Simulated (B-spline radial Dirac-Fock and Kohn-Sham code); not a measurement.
## Cross section and asymmetry of the 5f5/2 subshell of Lr⁷⁺

System: the Lr⁷⁺ ion, configuration [Rn] 5f10. The computed 5f5/2 threshold is 124.8 eV; without correlation, outer thresholds are uncertain by 1 to 2 eV. With an open shell the threshold is an average over the terms of the final ion.

Input file task.json (cfg lists n, l and occupation; rrms is the nuclear radius in fm):

```json
{"items": [{
  "Z": 103,
  "q": 7,
  "cfg": [[1, 0, 2], [2, 0, 2], [2, 1, 6], [3, 0, 2], [3, 1, 6], [3, 2, 10], [4, 0, 2], [4, 1, 6], [4, 2, 10], [4, 3, 14], [5, 0, 2], [5, 1, 6], [5, 2, 10], [5, 3, 10], [6, 0, 2], [6, 1, 6]],
  "A": 266,
  "rrms": 5.9465,
  "do": ["binding", "quiet", "photo", "scan"],
  "hv": [48.7, 63.8, 72.0, 80.9, 111.0, 126.0, 130.0, 257.0, 597.0, 650.0, 736.0, 1770.0, 6010.0, 6700.0, 6960.0, 9760.0, 16800.0, 22000.0, 34400.0, 39300.0, 40700.0, 58600.0, 61500.0, 64700.0]
}]}
```

Run with: `python xray_run.py task.json out`

Model: a relativistic central-field model (Hartree-Slater potential of the initial state, Latter tail, multipole expansion of the photon field, Dirac-Fock thresholds). Program: a radial atomic solver. Interchannel coupling and autoionising resonances are not included, so magnitudes near threshold are approximate.

```
kinetic energy (eV)  σ (Mb)      β
                1.5    7.83   0.36
                2.3    7.65   0.35
                3.7    7.38   0.33
                5.7    6.96   0.32
                9.0    6.33   0.31
               14.0    5.43   0.32
               21.9    4.20   0.36
               34.2    2.78   0.45
               53.5    1.40   0.67
               83.7   0.427   1.13
              130.9  0.0562   1.44
              204.6  0.0793  -0.85
              319.9   0.166  -0.07
```

The cross section has a minimum of 0.042 Mb near 164 eV kinetic energy, a Cooper minimum, where a dipole matrix element changes sign; it needs a radial node in the bound orbital. It is largest at the lowest energy, 7.83 Mb. β ranges from -0.85 (at 204.6 eV) to 1.51.

Run: 7.3 s of CPU time on 1 thread of Neoverse-V1 (shared host), peak memory 0.43 GiB.
